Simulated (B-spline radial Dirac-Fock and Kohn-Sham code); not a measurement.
**Elastic scattering of 13 keV electrons by the Rf atom**

These are calculated numbers from an atomic code on a B-spline grid; the model is relativistic (Dirac) partial waves in the static field of the Dirac-Fock atom with Furness-McCarthy exchange, without polarisation or absorption potentials.

| θ (°) | dσ/dΩ (Å²/sr) | Sherman function |
| --- | --- | --- |
| 5 | 6.58 | 0.000 |
| 10 | 0.876 | -0.002 |
| 15 | 0.279 | 0.000 |
| 20 | 0.121 | 0.009 |
| 25 | 0.0613 | 0.022 |
| 30 | 0.0359 | 0.027 |
| 35 | 0.0231 | 0.012 |
| 40 | 0.0160 | -0.023 |
| 45 | 0.0118 | -0.067 |
| 50 | 0.00918 | -0.103 |
| 55 | 0.00742 | -0.113 |
| 60 | 0.00615 | -0.091 |
| 65 | 0.00517 | -0.036 |
| 70 | 0.00435 | 0.042 |
| 75 | 0.00365 | 0.135 |
| 80 | 0.00302 | 0.233 |
| 85 | 0.00246 | 0.322 |
| 90 | 0.00198 | 0.388 |
| 95 | 0.00160 | 0.406 |
| 100 | 0.00131 | 0.348 |
| 105 | 0.00113 | 0.190 |
| 110 | 0.00106 | -0.042 |
| 115 | 0.00110 | -0.272 |
| 120 | 0.00125 | -0.426 |
| 125 | 0.00150 | -0.487 |
| 130 | 0.00182 | -0.483 |
| 135 | 0.00221 | -0.443 |
| 140 | 0.00263 | -0.389 |
| 145 | 0.00307 | -0.332 |
| 150 | 0.00351 | -0.275 |
| 155 | 0.00392 | -0.222 |
| 160 | 0.00429 | -0.173 |
| 165 | 0.00459 | -0.126 |
| 170 | 0.00481 | -0.083 |
| 175 | 0.00496 | -0.041 |

The total elastic cross section is 0.966 Å², the first transport cross section 0.0441 Å² and the second, weighted with (3/2) sin²θ, 0.0675 Å². The mean deflection is ⟨1 − cos θ⟩ = 0.0456, and 1.3 % of the collisions scatter beyond 90°.

On this grid of angles the cross section has a minimum near 110°.

Phase shifts modulo π (rad) for κ = −1 to −5: -1.205, -0.096, -1.458, 0.667, -0.080.
